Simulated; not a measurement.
Isolated molecules relaxed with PBE0-D4/def2-TZVP; ΔE leaves out vibrations. CCSD(T)/CBS is the MP2 limit (def2-TZVPP, def2-QZVPP) plus CCSD(T) − MP2 in def2-TZVPP, frozen cores. One conformer a species, not always the lowest.

`O[C@@H](F)[Si@H](O)F` + `CBO` → `CBO[SiH](O)F` + `OCF`  (ligand exchange at the Si–C bond)

```
               species  CCSD(T)/def2-TZVPP energy (Eh)
`O[C@@H](F)[Si@H](O)F`                      -679.36085
                 `CBO`                      -141.01173
        `CBO[SiH](O)F`                      -605.72198
                 `OCF`                      -214.70447
```

(1) Work out ΔE.

Largest T1 diagnostic among the species: 0.012.

## Answers

(1) ΔE = (-605.72198) + (-214.70447) − (-679.36085) − (-141.01173) = -0.05387 Eh = -33.8 kcal/mol. CCSD(T)/CBS gives -33.7 kcal/mol.

In def2-TZVPP, CCSD(T) changes the Hartree–Fock value by +6.5 kcal/mol (the triples alone add +1.0 kcal/mol) and MP2 changes it by +5.8 kcal/mol. From PBE to PBE0 (25 % exact exchange), in def2-TZVPP and without D4, ΔE moves by −2.8 kcal/mol.

Wall-clock times of runs on species here (6 to 12 atoms): PBE0-D4/def2-TZVPP single point (4 runs), 0.9 to 3 s each; CCSD(T)/def2-TZVPP single point (4 runs), 7.5 s to 4.1 min each. They ran on 2 to 4 threads of AMD EPYC 9R45 or Arm Neoverse V1 (where recorded). Some hosts were shared, and the program was a development build.
